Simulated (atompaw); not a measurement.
**Plane-wave convergence, PAW (atompaw) potential for carbon**

carbon, PAW, made with atompaw 4.2.0.5 (PBEsol, scalar-relativistic). Core [He], reference 2s2 2p1.5 (charge +0.5). Waves: 2s (bound): rc 2.05 bohr; 2s channel at -0.6 Ry: rc 1.00 bohr; 2p (bound): rc 2.05 bohr; 2p channel at 1.7 Ry: rc 2.05 bohr. Local part: ultrasoft scheme with l = 2 at 0 Ry, radius 1.55 bohr. Core correction: smooth core density matched at 1.65 bohr. Augmentation charge: besselshape compensation charge, radius 1.85 bohr; PAW radius 2.05 bohr; waves and projectors: custom rrkj gramschmidtortho.

The pseudo-atom Hamiltonian at the reference potential is diagonalised in spherical Bessel functions j_l(qr) that vanish at 20 bohr, with q² up to the cutoff. All-electron valence levels (Ry): 2s -1.4154, 2p -0.7827.

Q: How do the lowest levels (Ry) of each channel move with the cutoff, and are there ghosts?

A:

```json
{"cutoff (Ry)": "8", "s #1": "-1.4110", "s #2": "-0.1573", "p #1": "-0.7460", "p #2": "-0.0777", "d #1": "-0.0177", "d #2": "0.0649", "f #1": "0.0408", "f #2": "0.1624", "Σ f·Δε (mRy)": "64.0"}
{"cutoff (Ry)": "10", "s #1": "-1.4143", "s #2": "-0.1574", "p #1": "-0.7663", "p #2": "-0.0796", "d #1": "-0.0177", "d #2": "0.0648", "f #1": "0.0408", "f #2": "0.1624", "Σ f·Δε (mRy)": "26.8"}
{"cutoff (Ry)": "12", "s #1": "-1.4152", "s #2": "-0.1580", "p #1": "-0.7761", "p #2": "-0.0809", "d #1": "-0.0177", "d #2": "0.0648", "f #1": "0.0408", "f #2": "0.1624", "Σ f·Δε (mRy)": "10.4"}
{"cutoff (Ry)": "15", "s #1": "-1.4154", "s #2": "-0.1588", "p #1": "-0.7814", "p #2": "-0.0822", "d #1": "-0.0177", "d #2": "0.0648", "f #1": "0.0408", "f #2": "0.1624", "Σ f·Δε (mRy)": "2.0"}
{"cutoff (Ry)": "18", "s #1": "-1.4154", "s #2": "-0.1604", "p #1": "-0.7824", "p #2": "-0.0829", "d #1": "-0.0177", "d #2": "0.0648", "f #1": "0.0408", "f #2": "0.1624", "Σ f·Δε (mRy)": "0.6"}
{"cutoff (Ry)": "21", "s #1": "-1.4154", "s #2": "-0.1614", "p #1": "-0.7825", "p #2": "-0.0833", "d #1": "-0.0177", "d #2": "0.0647", "f #1": "0.0408", "f #2": "0.1624", "Σ f·Δε (mRy)": "0.3"}
{"cutoff (Ry)": "25", "s #1": "-1.4154", "s #2": "-0.1622", "p #1": "-0.7826", "p #2": "-0.0837", "d #1": "-0.0177", "d #2": "0.0647", "f #1": "0.0408", "f #2": "0.1624", "Σ f·Δε (mRy)": "0.3"}
{"cutoff (Ry)": "400", "s #1": "-1.4155", "s #2": "-0.1638", "p #1": "-0.7827", "p #2": "-0.0837", "d #1": "-0.0177", "d #2": "0.0647", "f #1": "0.0408", "f #2": "0.1624", "Σ f·Δε (mRy)": "0.0"}
```

Result: no extra level below or beside the all-electron valence levels (s, p, d, f tested); 10 mRy is reached at 15 Ry and 1 mRy at 18 Ry.

Time and hardware: the atompaw run behind this needed 0.53 s (wall time) on one thread (processor not recorded).
